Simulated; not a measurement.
Species: the polonium ion Po4+. Configuration: [Hg].

Calculated with a radial shooting solver on a logarithmic mesh with Libxc functionals: scalar-relativistic Kohn-Sham, MS2 meta-GGA, spin-polarised, spherical densities, finite nucleus; meta-GGA in the generalised Kohn-Sham scheme; Fermi nuclear charge, rms radius 5.5628 fm.

Energy parts (hartree):
total: -22181.7563
kinetic: 25233.0900
electron-nucleus: -55379.5662
Hartree: 8364.8559
exchange-correlation: -400.1360

Orbitals (lengths in bohr, moments of r in powers of bohr; <r^-3> diverges for s and p1/2):
| orbital | occ. | eigenvalue (hartree) | <r^-3> | <r> | <1/r> |
|---|---|---|---|---|---|
| 1s | 2 | -3429.181 | - | 0.01553 | 105.2 |
| 2s | 2 | -620.5754 | - | 0.06535 | 24.74 |
| 2p | 6 | -529.4914 | 32560 | 0.05967 | 21.54 |
| 3s | 2 | -151.9562 | - | 0.1686 | 9.168 |
| 3p | 6 | -125.9537 | 7622 | 0.1710 | 8.242 |
| 3d | 10 | -100.2354 | 910.3 | 0.1552 | 7.716 |
| 4s | 2 | -36.62493 | - | 0.3698 | 3.955 |
| 4p | 6 | -28.08871 | 1897 | 0.3950 | 3.546 |
| 4d | 10 | -18.43751 | 202.1 | 0.4140 | 3.194 |
| 4f | 14 | -7.87641 | 42.10 | 0.4289 | 2.814 |
| 5s | 2 | -7.83697 | - | 0.8112 | 1.683 |
| 5p | 6 | -5.42603 | 368.9 | 0.9201 | 1.450 |
| 5d | 10 | -2.70975 | 28.00 | 1.154 | 1.132 |
| 5f | 0 | -0.74279 | 0.9615 | 2.561 | 0.4929 |
| 6s | 2 | -1.96895 | - | 1.889 | 0.6810 |
| 6p | 0 | -1.43906 | 55.17 | 2.265 | 0.5595 |
| 6d | 0 | -0.87189 | 3.787 | 3.097 | 0.4093 |

The highest occupied level is 6s at -53.578 eV. The electron density at the nucleus is 3.486e+06 e/bohr^3 (large components only). For comparison, the ionisation energy in NIST's Atomic Spectra Database is 57 eV (theoretical). In exact Kohn-Sham theory the highest level is minus the ionisation energy, but local and semilocal functionals leave it too shallow, through self-interaction and a potential that decays too fast; potentials with the right tail come closer. Summed over all electrons, <r^2> = 37.37 bohr^2, which gives a Langevin (diamagnetic) susceptibility term of -29.6 x 10^-6 cm^3/mol. The density falls to 0.001 e/bohr^3 at r = 3.28 bohr.

Beside tabulated values, note that scalar-relativistic runs lack spin-orbit coupling.

Cost: the run behind this needed 0.36 s of wall time on one thread (processor not recorded).
